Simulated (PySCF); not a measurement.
Computed with r2SCAN-D4/def2-TZVP in PySCF.

```python
import json, numpy as np
from pyscf import gto, dft
from fastk import lowrank_exchange
atoms = """
Br    -1.955570    -0.385637     0.000008
Al    -0.001342     0.764402    -0.000001
Br     1.956913    -0.378766    -0.000006
"""
def scf(charge, spin, dm0=None):
    mol = gto.M(atom=atoms, basis='def2-tzvp', ecp={}, charge=charge, spin=spin, verbose=4, max_memory=5040)
    mf = dft.KS(mol, xc='r2scan').density_fit(auxbasis="def2-universal-jkfit")
    mf.disp = 'd4'
    mf.grids.level = 4
    mf.conv_tol = 1e-8
    mf.max_cycle = 60
    mf.kernel(dm0)
    if not mf.converged:
        mf = mf.newton().run(mf.mo_coeff, mf.mo_occ).undo_soscf()
    return mf
mf = scf(0, 1)
lowrank_exchange(mf)  # same exchange matrices as the stock routine, built faster for response steps
mo, _, stable, _ = mf.stability(return_status=True)
if not stable:
    mf.kernel(mf.make_rdm1(mo, mf.mo_occ))
e, occ = np.ravel(mf.mo_energy), np.ravel(mf.mo_occ)
ev = 27.211386245988
occupied, empty = np.sort(e[occ > 0]) * ev, np.sort(e[occ == 0]) * ev
print("highest occupied levels (eV):", np.round(occupied[-6:], 3))
print("lowest empty levels (eV):", np.round(empty[:6], 3))
res = dict(converged=bool(mf.converged), energy=mf.e_tot, dispersion=float(mf.get_dispersion()) if mf.do_disp() else 0.0, nlc=bool(mf.do_nlc()), nao=mf.mol.nao, cycles=mf.cycles,
           occupied=occupied[-8:].tolist(), empty=empty[:8].tolist(), dipole=mf.dip_moment().tolist(), s2=float(mf.spin_square()[0]),
           mulliken=mf.mulliken_pop(verbose=3)[1].tolist(), meta_lowdin=mf.mulliken_meta(verbose=3)[1].tolist())
res["spin_pop"] = mf.mulliken_spin_pop(verbose=3)[1].tolist()
json.dump(res, open("result.json", "w"))
```

Output (fastk is a local helper that only speeds up exchange builds; the second block of atomic charges is the meta-Löwdin one):

```
nuclear repulsion = 378.055524444987
number of shells = 45
number of NR pGTOs = 269
number of NR cGTOs = 133
basis = def2-tzvp
ecp = {}

******** <class 'pyscf.df.df_jk.DFUKS'> ********
method = DFUKS
initial guess = minao
damping factor = 0
level_shift factor = 0
DIIS = <class 'pyscf.scf.diis.CDIIS'>
diis_start_cycle = 1
diis_space = 8
diis_damp = 0
SCF conv_tol = 1e-08
SCF conv_tol_grad = None
SCF max_cycles = 60
direct_scf = False
number electrons alpha = 42  beta = 41
XC library pyscf.dft.libxc version 7.1.2
    S. Lehtola, C. Steigemann, M. J. T. Oliveira, and M. A. L. Marques,  SoftwareX 7, 1–5 (2018)
XC functionals = r2scan
    J. W. Furness, A. D. Kaplan, J. Ning, J. P. Perdew, and J. Sun,  J. Phys. Chem. Lett. 11, 8208–8215 (2020)
    J. W. Furness, A. D. Kaplan, J. Ning, J. P. Perdew, and J. Sun,  J. Phys. Chem. Lett. 11, 9248–9248 (2020)
    J. W. Furness, A. D. Kaplan, J. Ning, J. P. Perdew, and J. Sun,  J. Phys. Chem. Lett. 11, 8208–8215 (2020)
    J. W. Furness, A. D. Kaplan, J. Ning, J. P. Perdew, and J. Sun,  J. Phys. Chem. Lett. 11, 9248–9248 (2020)
radial grids:
    Treutler-Ahlrichs [JCP 102, 346 (1995); DOI:10.1063/1.469408] (M4) radial grids

becke partition: Becke, JCP 88, 2547 (1988); DOI:10.1063/1.454033
grids dens level: 4
symmetrized grids: False
small_rho_cutoff = 0
tot grids = 89064
Calc dispersion correction with DFTD4.
Parameters: xc=r2scan, atm=True
init E= -5388.86159359528
  alpha nocc = 42  HOMO = -0.173026100003554  LUMO = -0.0777497980459625
  beta  nocc = 41  HOMO = -0.31900881508086  LUMO = -0.173026100003561

WARN: HOMO -0.173026100003554 >= LUMO -0.173026100003561

cycle= 1 E= -5390.76690178441  delta_E= -1.91  |g|= 0.301  |ddm|= 1.41
  alpha nocc = 42  HOMO = -0.228803809812691  LUMO = -0.0776481265272881
  beta  nocc = 41  HOMO = -0.258611655772708  LUMO = -0.160911795521345
  HOMO = -0.228803809813  LUMO = -0.160911795521  gap/eV = 1.84744
cycle= 2 E= -5390.75400737425  delta_E= 0.0129  |g|= 0.253  |ddm|= 0.634
  alpha nocc = 42  HOMO = -0.204462169112588  LUMO = -0.0528603175929927
  beta  nocc = 41  HOMO = -0.288763424175217  LUMO = -0.12867287583588
  HOMO = -0.204462169113  LUMO = -0.128672875836  gap/eV = 2.06233
cycle= 3 E= -5390.78569469814  delta_E= -0.0317  |g|= 0.14  |ddm|= 0.408
  alpha nocc = 42  HOMO = -0.214650024262731  LUMO = -0.0615899525189842
  beta  nocc = 41  HOMO = -0.282324427135101  LUMO = -0.137187836795885
  HOMO = -0.214650024263  LUMO = -0.137187836796  gap/eV = 2.10785
cycle= 4 E= -5390.79590106619  delta_E= -0.0102  |g|= 0.00504  |ddm|= 0.125
  alpha nocc = 42  HOMO = -0.216005573868504  LUMO = -0.0613916569152941
  beta  nocc = 41  HOMO = -0.282070292366212  LUMO = -0.135526909760596
  HOMO = -0.216005573869  LUMO = -0.135526909761  gap/eV = 2.18994
cycle= 5 E= -5390.79592263716  delta_E= -2.16e-05  |g|= 0.00314  |ddm|= 0.0191
  alpha nocc = 42  HOMO = -0.215848617645188  LUMO = -0.0614523778273561
  beta  nocc = 41  HOMO = -0.282237625576555  LUMO = -0.135184357350937
  HOMO = -0.215848617645  LUMO = -0.135184357351  gap/eV = 2.19499
cycle= 6 E= -5390.79592874458  delta_E= -6.11e-06  |g|= 0.00071  |ddm|= 0.00314
  alpha nocc = 42  HOMO = -0.215685227669633  LUMO = -0.0613775224173327
  beta  nocc = 41  HOMO = -0.282113976584141  LUMO = -0.134980249009967
  HOMO = -0.21568522767  LUMO = -0.13498024901  gap/eV = 2.19609
cycle= 7 E= -5390.79592912453  delta_E= -3.8e-07  |g|= 0.000133  |ddm|= 0.00105
  alpha nocc = 42  HOMO = -0.215717202656084  LUMO = -0.0614287005552931
  beta  nocc = 41  HOMO = -0.282134124378331  LUMO = -0.135023250295857
  HOMO = -0.215717202656  LUMO = -0.135023250296  gap/eV = 2.19579
cycle= 8 E= -5390.79592913923  delta_E= -1.47e-08  |g|= 4.2e-05  |ddm|= 0.000254
  alpha nocc = 42  HOMO = -0.215717264239325  LUMO = -0.0614363394130812
  beta  nocc = 41  HOMO = -0.282125053209047  LUMO = -0.135025320352494
  HOMO = -0.215717264239  LUMO = -0.135025320352  gap/eV = 2.19574
cycle= 9 E= -5390.79592914082  delta_E= -1.6e-09  |g|= 1.91e-05  |ddm|= 8.31e-05
  alpha nocc = 42  HOMO = -0.215716495107266  LUMO = -0.061439281353671
  beta  nocc = 41  HOMO = -0.282130876928657  LUMO = -0.135025644288131
  HOMO = -0.215716495107  LUMO = -0.135025644288  gap/eV = 2.19571
Extra cycle  E= -5390.79592914091  delta_E= -8.37e-11  |g|= 2.31e-05  |ddm|= 4.76e-05
converged SCF energy = -5390.79592914091  <S^2> = 0.75359209  2S+1 = 2.0035889
uhf_internal: lowest eigs of H = [0.27608487 0.28619275 0.31084863]
<class 'pyscf.df.df_jk.DFUKS'> wavefunction is stable in the internal stability analysis
highest occupied levels (eV): [-8.221 -7.936 -7.906 -7.736 -7.677 -5.87 ]
lowest empty levels (eV): [-3.674 -2.758 -1.672 -0.39   0.043  0.054]
Calc dispersion correction with DFTD4.
Parameters: xc=r2scan, atm=True
Dipole moment(X, Y, Z, Debye): -0.00229,  1.30407, -0.00000
 ** Mulliken atomic charges   ( Nelec_alpha | Nelec_beta ) **
charge of  0Br =     -0.21077  (    17.65393     17.55684 )
charge of  1Al =      0.42154  (     6.69213      5.88632 )
charge of  2Br =     -0.21077  (    17.65393     17.55684 )
 ** Mulliken pop alpha/beta on meta-lowdin orthogonal AOs **
 ** Mulliken atomic charges   ( Nelec_alpha | Nelec_beta ) **
charge of  0Br =     -0.26750  (    17.68117     17.58633 )
charge of  1Al =      0.53500  (     6.63766      5.82734 )
charge of  2Br =     -0.26750  (    17.68117     17.58633 )
 ** Mulliken Spin Density (per atom)  **
spin density of  0 Br =      0.09710
spin density of  1 Al =      0.80581
spin density of  2 Br =      0.09709
```

Cost: around 9 core-minutes (rough).
